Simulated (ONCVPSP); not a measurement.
## Pseudopotential generation for Pu (Z = 94): ONCV, PBE, scalar-relativistic.

```
Element                 : Pu (Z = 94)
Generator               : ONCVPSP 4.0.1
Type                    : optimised norm-conserving Vanderbilt (ONCV)
Functional              : PBE
Relativity              : scalar-relativistic
Frozen core             : [Xe] 4f14 5d10
Valence charge          : 16
Reference configuration : 5f6 6s2 6p6 7s1 (charge +1)
Partial waves           : 6s+7s: rc 2.35 bohr, ncon 4, nbas 8, qcut 6.6 1/bohr, 2 projectors; 6p: rc 1.70 bohr, ncon 4, nbas 7, qcut 4.3 1/bohr, 2 projectors, debl 3.1 Ha; d scattering state at 0.07 Ha: rc 2.05 bohr, ncon 4, nbas 7, qcut 5.3 1/bohr, 3 projectors, debl 2.2 Ha; 5f: rc 1.90 bohr, ncon 4, nbas 9, qcut 10.1 1/bohr, 1 projector
Local potential         : polynomial inside 1.10 bohr (lpopt 5, dvloc0 0 Ha)
Core correction         : none
```

In the d channel the program set the typed energies aside and used 0.050, 2.250, 4.450 Ha.

Poles of the logarithmic derivatives, all-electron (AE) and pseudo (PS). s: poles at -1.9, 3.0 (AE) and -1.9, 2.9 (PS) Ha. p: poles at 1.6 (AE) and 1.6 (PS) Ha. d: poles at 2.0 (AE) and 2.0 (PS) Ha. f: poles at 0.1 (AE) and 0.1 (PS) Ha. Test radii: s 2.38, p 1.72, d 2.09, f 1.93 bohr.

- Cutoffs needed: 41 Ha and 50 Ha (the cutoffs (Ha) at which the residual kinetic energy of the hardest occupied pseudo-wave falls to 1 and 0.1 mHa per electron)
- Ghost test: ghosts flagged at negative energy: s at -308.2 eV, p at -21.0 eV; GHOST(+) flagged for d at 142.1 eV; a true bound ghost makes a file unfit for plane-wave use
- Largest excitation error: +39 meV (all-electron minus pseudo) for 5f5 6s2 6p6 7s0, out of 4 test configurations

Run time: the ONCVPSP run behind this took 8.4 s of wall time on one thread (processor not recorded).
